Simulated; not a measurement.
Spin polarisation of the 5f11 shell in Es+. Start: [Rn] 5f(up 5.5, down 5.5) 7s(up 0.5, down 0.5); electrons of 5f are moved from spin down to spin up, other shells keep equal spins. Method: non-relativistic Kohn-Sham, PBE, spin-polarised, spherical densities, point nucleus; computed with a radial shooting solver on a logarithmic mesh with Libxc functionals.

moment (Bohr magnetons)  E - E(0) (eV)  e(5f up) (eV)  e(5f down) (eV)  7s down minus up (eV)
0                                0.000        -18.970          -18.970                  0.000
0.75                            -0.086        -19.194          -18.737                  0.023
1.5                             -0.342        -19.409          -18.496                  0.046
2.25                            -0.771        -19.616          -18.245                  0.070
3                               -1.370        -19.814          -17.986                  0.093

At moment 3 the spin-polarisation energy is -1.370 eV and the 5f exchange splitting 1.828 eV, that is 0.609 eV per Bohr magneton; E = -I m^2/4 would give I = 0.609 eV.

Run times: 5 timed runs behind this took 0.28 to 0.49 s of wall time each (median 0.39 s), on one thread (processor not recorded).
